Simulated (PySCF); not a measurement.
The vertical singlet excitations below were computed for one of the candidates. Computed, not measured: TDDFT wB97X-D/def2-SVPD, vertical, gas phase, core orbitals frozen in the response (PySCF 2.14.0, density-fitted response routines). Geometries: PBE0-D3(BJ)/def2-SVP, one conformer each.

| state | λ (nm) | f |
| --- | --- | --- |
| S1 | 214.9 | 0.0054 |
| S2 | 210.7 | 0.0021 |
| S3 | 198.8 | 0.0086 |
| S4 | 195.2 | 0.0031 |
| S5 | 192.5 | 0.612 |
| S6 | 188.5 | 0.022 |
| S7 | 177.8 | 0.026 |
| S8 | 172.3 | 0.231 |
| S9 | 170.4 | 0.014 |
| S10 | 165.9 | 0.028 |

Problem. Which structure fits? All have the formula C7H10OSi.
A. `C#C[SiH2]O/C=C\CC=C`
B. `C#CC1=C[C@H]([Si@H](O)C1)C`
C. `c1cc(CO[SiH3])ccc1`
D. `Cc1ccc(O[SiH3])cc1`

Solution. A. Its S1, at 5.77 eV, is the highest among the candidates; the nearest of the others has S1 at 5.49 eV. S1 is HOMO→LUMO (76%), HOMO-2→LUMO (13%). Löwdin shares by element: HOMO carbon 62% or more, oxygen 19% (atoms not listed hold the other 19%); LUMO carbon 50% or more, silicon 24%, oxygen 6% (atoms not listed hold the other 21%). At the same level the other candidates give, for their lowest levels:
- `Cc1ccc(O[SiH3])cc1`: 243 nm (f 0.027); 211 nm (f 0.133); 195 nm (f 0.001); 183 nm (f 0.002); 181 nm (f 0.848); T1 4.06 eV; HOMO -8.15, LUMO 1.39 eV
- `C#CC1=C[C@@H](C)[Si@H](O)C1`: 226 nm (f 0.188); 224 nm (f 0.134); 201 nm (f 0.000); 197 nm (f 0.001); 187 nm (f 0.003); T1 3.47 eV; HOMO -8.57, LUMO 0.89 eV
- `[SiH3]OCc1ccccc1`: 230 nm (f 0.000); 205 nm (f 0.032); 180 nm (f 0.417); 179 nm (f 0.610); 175 nm (f 0.086); T1 4.14 eV; HOMO -9.01, LUMO 1.16 eV

Shape of the structure used: `[CH:1]#[C:2][SiH2:3][O:4]/[CH:5]=[CH:6]\[CH2:7][CH:8]=[CH2:9]`: C2–Si3–O4–C5 -46°, Si3–O4–C5–C6 -161°, C5–C6–C7–C8 -115°, C6–C7–C8–C9 -119°.
Triplets come from the Tamm–Dancoff approximation.

Run times: 4 timed runs behind this (TDDFT wB97X-D/def2-SVPD; inputs of 19 atoms) took 6.7 to 13 min of wall time each, on one thread of various AMD EPYC, Arm Neoverse and Intel Xeon processors. The hosts were shared with other jobs, which can slow a run.
